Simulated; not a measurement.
The numbers below are computed, except where a source is named.
Kr2+, configuration [Ar] 3d10 4s2 4p4. Level of theory: Dirac Kohn-Sham, exchange-only PBE, spin-unpolarised, spherical densities, finite nucleus; open shells fill j = l - 1/2 first; Fermi nuclear charge, rms radius 4.1884 fm (a radial shooting solver on a logarithmic mesh with Libxc functionals).

Spin-orbit splittings of the eigenvalues, e(l+1/2) - e(l-1/2), with zeta = 2 splitting/(2l+1) and mean radii in bohr:

shell  occ.  splitting (eV)  zeta (eV)  <r> j=l-1/2  <r> j=l+1/2
2p        6           53.85      35.90       0.1573       0.1613
3p        6           7.926      5.284       0.5334       0.5439
3d       10           1.306     0.5223       0.5528       0.5567
4p        4          0.7970     0.5313        1.730        1.762
4d        0         0.05002    0.02001        2.852        2.865

Cost: the calculation behind this needed 0.09 s (wall time) on one thread (processor not recorded).
